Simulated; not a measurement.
A geometry optimisation was started from the structure below. C5H7N (intended: SMILES CC1=CCN=C1), bond C1-C2 stretched by 1.4 A.

```xyz
13

C      2.8437    -0.1636    -0.3075
C     -0.0087     0.0981     0.1009
C     -0.9112    -0.8365    -0.1366
C     -2.2687    -0.2634     0.1090
N     -1.9888     1.1193     0.4837
C     -0.7119     1.3090     0.4715
H      3.0836     0.0213    -1.3753
H      3.3854     0.5745     0.3203
H      3.1796    -1.1846    -0.0277
H     -0.6967    -1.8430    -0.4722
H     -2.7740    -0.7950     0.9428
H     -2.8808    -0.2950    -0.8170
H     -0.2517     2.2590     0.7082
```
Charge 0, spin multiplicity 1.

Problem. Where does a relaxation with B3LYP (VWN5)-D3(BJ)/def2-TZVP, restricted take it?

Solution. After 16 energy evaluations the energy has fallen by 114.5 kcal/mol and the intended bonds are there. Against the start: Newly counted as bonds: C1–C2 (2.89 → 1.49 Å). The end point (Cs): minimum.

Final geometry:
Bonds (Å): C1–C2 1.492, C1–H7 1.094, C1–H8 1.094, C1–H9 1.090, C2–C3 1.343, C2–C6 1.473, C3–C4 1.496, C3–H10 1.081, C4–N5 1.461, C4–H11 1.096, C4–H12 1.096, N5–C6 1.283, C6–H13 1.087; angles (°): C2–C1–H7 111.1, C2–C1–H8 111.1, C2–C1–H9 111.4, H7–C1–H8 106.9, H7–C1–H9 108.1, H8–C1–H9 108.1, C1–C2–C3 129.8, C1–C2–C6 124.8, C3–C2–C6 105.4, C2–C3–C4 107.9, C2–C3–H10 127.0, C4–C3–H10 125.1, C3–C4–N5 106.3, C3–C4–H11 113.0, C3–C4–H12 113.0, N5–C4–H11 109.2, N5–C4–H12 109.2, H11–C4–H12 106.2, C4–N5–C6 105.9, C2–C6–N5 114.5, C2–C6–H13 124.3, N5–C6–H13 121.2.

Bonds are judged by distance (1.2 times the sum of covalent radii, 1.32 for bridging hydrogen, 1.5 where pieces are held stiffly; atoms across a flat four-ring of two O, N, S or halogen bridges, and doubly bridged s-block atoms, are not joined).
